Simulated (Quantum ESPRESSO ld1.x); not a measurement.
Ionisation ladder of protactinium, from Pa LXXXIX to Pa XCI. Each ion is in the ground configuration listed by NIST, and IE = E(next ion) - E(this ion), with E = 0 for the bare nucleus. Calculated with ld1.x of Quantum ESPRESSO 7.5: scalar-relativistic Kohn-Sham, LDA (Slater exchange, VWN5 correlation), spin-polarised, spherical densities, point nucleus; open shells are filled with parallel spins first.

| species | configuration | E (hartree) | IE, Delta-SCF (eV) | <r> HOMO (bohr) | IE, NIST (eV) | kind | error (eV) |
|---|---|---|---|---|---|---|---|
| Pa LXXXIX | [He] 2s1 | -10576.459 | 32069 | 0.0560 | 31972 | theory | +96.9 |
| Pa XC | [He] | -9397.962 | 126919 | 0.0138 | 126305 | theory | +614.3 |
| Pa XCI | 1s1 | -4733.770 | 128812 | 0.0137 | 128507 | theory | +305.5 |

Reference values: NIST Atomic Spectra Database (exp. = measured, semi-emp. = semi-empirical, theory = theoretical value adopted there). The ionisation energy per charge of the ion left behind rises most, in proportion, at Pa XC ([He]), from 360.32 to 1410.2 eV. Nuclear size, the Breit interaction and QED, all absent here, shift the 1s and 2s values of heavy ions.

Beside tabulated values, note that scalar-relativistic runs lack spin-orbit coupling.

Run times: 3 timed runs behind this needed 0.54 to 0.57 s of wall time each, on one thread (processor not recorded).
